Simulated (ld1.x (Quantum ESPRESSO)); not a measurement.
Building the PAW potential for Pu (Z = 94) (LDA (PZ), scalar-relativistic).

ld1.x (Quantum ESPRESSO) 7.5 input, shortened:

```
&input
   title='Pu', zed=94., rel=1, dft='PZ', iswitch=3,
   config='[Rn] 5f6 6d0 7s2 7p0'
 /
 &inputp
   pseudotype=3, lpaw=.true., tm=.true., lloc=-1, rcloc=0.95,
   nlcc=.true., new_core_ps=.true., rcore=1.20,
   which_augfun='PSQ', rmatch_augfun_nc=.true.
 /
8
6S  1  0   2.00   0.00  1.80  2.10  0.0
7S  2  0   2.00   0.00  1.80  2.10  0.0
6P  2  1   6.00   0.00  2.50  2.75  0.0
7P  3  1   0.00   0.00  2.50  2.75  0.0
6D  3  2   0.00   0.00  2.60  3.05  0.0
6D  3  2   0.00   2.65  2.60  3.05  0.0
5F  4  3   6.00   0.00  1.00  1.25  0.0
5F  4  3   0.00   3.95  1.00  1.25  0.0
 &test
   configts(1)='5f6 6s2 6p6 6d0 7s2 7p0'
 /
```

All-electron outer shells of the reference configuration (LDA (PZ), scalar-relativistic, ld1.x):

```json
{"shell": "5p", "level (eV)": "-222.98", "outermost node (bohr)": "0.39", "outermost maximum (bohr)": "0.67"}
{"shell": "5d", "level (eV)": "-106.01", "outermost node (bohr)": "0.41", "outermost maximum (bohr)": "0.76"}
{"shell": "6s", "level (eV)": "-49.25", "outermost node (bohr)": "0.75", "outermost maximum (bohr)": "1.29"}
{"shell": "6p", "level (eV)": "-22.54", "outermost node (bohr)": "0.85", "outermost maximum (bohr)": "1.56"}
{"shell": "7s", "level (eV)": "-4.04", "outermost node (bohr)": "1.69", "outermost maximum (bohr)": "3.43"}
{"shell": "5f", "level (eV)": "-2.13", "outermost node (bohr)": "0.42", "outermost maximum (bohr)": "0.99"}
{"shell": "6d", "level (eV)": "-1.49", "outermost node (bohr)": "1.03", "outermost maximum (bohr)": "2.48"}
{"shell": "7p", "level (eV)": "-1.03", "outermost node (bohr)": "2.18", "outermost maximum (bohr)": "5.11"}
```

Does the generator finish with these settings?

Yes, a potential is produced and its reference levels are reproduced.

Does the potential have ghost states?

Ghost state, extra bound levels that the all-electron valence spectrum of the same l lacks: d at -37.9 eV (s, p not tested). A true bound ghost makes a file unfit for plane-wave use.

Is the overlap operator S = 1 + Σ q|β⟩⟨β| positive definite (Bessel basis up to 400 Ry)?

No: its lowest eigenvalue is -0.438, in the p channel, so the generalised eigenproblem breaks down once the basis is large enough.

Its largest configuration-test error is -47 meV (5f6 6s2 6p5 6d0 7s2 7p0). Test run stopped at test 8 of 9 (negative rho).

Its overlap operator is not positive definite in a basis up to 400 Ry (lowest eigenvalue s -0.37, p -0.44), so the file is unfit for use: the generalised eigenproblem breaks down once the basis is large enough, and its test numbers describe a broken file.

The calculation behind this needed 4.2 s on one thread (processor not recorded).
